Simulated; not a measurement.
Reactions of `C[SiH2][SiH](O)Cl`.

Computed with an electronic-structure code on PBE0-D4/def2-TZVP structures; ΔE is electronic, products minus reactants. CBS: MP2 limit from def2 TZ/QZ plus the TZ coupled-cluster correction, frozen cores. This one scheme is used for every species. Functionals use def2-TZVPP. For Se outer-core shells are correlated without core-valence functions, which leaves a few kJ/mol of doubt a bond. Scalar relativity is left out up to krypton. One conformer a species, not always the lowest.

```json
{"reaction": "`C[SiH2][SiH](O)Cl` + H–F → `C[SiH2][SiH](F)Cl` + H₂O", "CCSD(T)/CBS(def2) (kJ/mol)": "-37"}
{"reaction": "`C[SiH2][SiH](O)Cl` + CH₃OH → `CO[SiH](O)Cl` + `C[SiH3]`", "CCSD(T)/CBS(def2) (kJ/mol)": "-124"}
{"reaction": "`C[SiH2][SiH](O)Cl` → `CO[SiH2][SiH2]Cl`", "CCSD(T)/CBS(def2) (kJ/mol)": "?"}
{"reaction": "`C[SiH2][SiH](O)Cl` + `O[SiH](F)[SiH](Cl)Cl` → `O[SiH](Cl)[SiH](Cl)Cl` + `C[SiH2][SiH](O)F`", "CCSD(T)/CBS(def2) (kJ/mol)": "?"}
{"reaction": "`C[SiH2][SiH](O)Cl` + H₂O → `O[SiH2][SiH](O)Cl` + CH₄", "CCSD(T)/CBS(def2) (kJ/mol)": "?"}
{"reaction": "`C[SiH2][SiH](O)Cl` + `ClB[SeH]` → `C[Se]BCl` + `O[SiH]([SiH3])Cl`", "CCSD(T)/CBS(def2) (kJ/mol)": "42"}
{"reaction": "`C[SiH2][SiH](O)Cl` + CH₄ → `C[SiH2][SiH](C)Cl` + H₂O", "CCSD(T)/CBS(def2) (kJ/mol)": "96"}
{"reaction": "`C[SiH2][SiH](O)Cl` → `[SiH3]CO[SiH2]Cl`", "CCSD(T)/CBS(def2) (kJ/mol)": "109"}
{"reaction": "`C[SiH2][SiH](O)Cl` + `O[Si@H](F)N[Si@H](O)Cl` → `O[Si@@H](Cl)N[Si@@H](O)Cl` + `C[SiH2][SiH](O)F`", "CCSD(T)/CBS(def2) (kJ/mol)": "16"}
{"reaction": "`C[SiH2][SiH](O)Cl` + `C=CS[Si](O)(O)O` → `C=CS[SiH2]C` + `O[SiH](Cl)[Si](O)(O)O`", "CCSD(T)/CBS(def2) (kJ/mol)": "12"}
```

Q: Fill in the missing values. (An estimate is asked.)

A: The calculation gave: `C[SiH2][SiH](O)Cl` → `CO[SiH2][SiH2]Cl`: +116.8 kJ/mol; `C[SiH2][SiH](O)Cl` + `O[SiH](F)[SiH](Cl)Cl` → `O[SiH](Cl)[SiH](Cl)Cl` + `C[SiH2][SiH](O)F`: +2.5 kJ/mol; `C[SiH2][SiH](O)Cl` + H₂O → `O[SiH2][SiH](O)Cl` + CH₄: -81.1 kJ/mol.

Largest T1 diagnostic: 0.012, for `C=CS[Si](O)(O)O`.

Wall times of runs on species here (2 to 14 atoms): PBE0-D4/def2-TZVPP single point (23 runs), 0.15 to 6.5 s each on 2 to 4 threads, plus one NVIDIA H100 GPU for 6 of the runs; CCSD(T)/def2-TZVPP single point (23 runs), 0.25 s to 6.1 min each on 2 to 4 threads, plus one NVIDIA H100 GPU for 7 of the runs; PBE0-D4/def2-TZVP relaxation (23 runs), 0.76 s to 3.7 min each on 2 to 4 threads, plus one NVIDIA H100 GPU for 7 of the runs; PBE0-D4/def2-TZVP vibrational analysis (12 runs), 0.8 s to 4.6 min each on 2 to 4 threads. They ran on various AMD EPYC and Arm Neoverse processors (where recorded). Some hosts and some GPUs were shared, and the program was a development build.
